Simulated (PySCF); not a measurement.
A structure optimised at PBE-D3(BJ)/def2-SVP, used in a PySCF frequency run:

```
C
F 1 1.3793
O 1 1.4162 2 111.07
O 1 1.4162 2 111.07 3 -102.81
C 4 1.4295 1 86.89 2 115.58
H 5 1.1146 4 112.60 1 114.47
H 5 1.1159 6 110.75 4 -128.50
Si 1 1.9377 2 109.15 3 128.59
H 8 1.5002 1 108.90 2 60.35
H 8 1.5002 9 110.61 1 119.64
H 8 1.5013 9 110.42 10 122.53
```

Question: Write its SMILES, formula and point group.

Answer: FC1([SiH3])OCO1, C2H5FO2Si, Cs

Question: What are its rotational constants (standard atomic weights)?

Answer: 4.6018, 2.3914, 2.0481 GHz
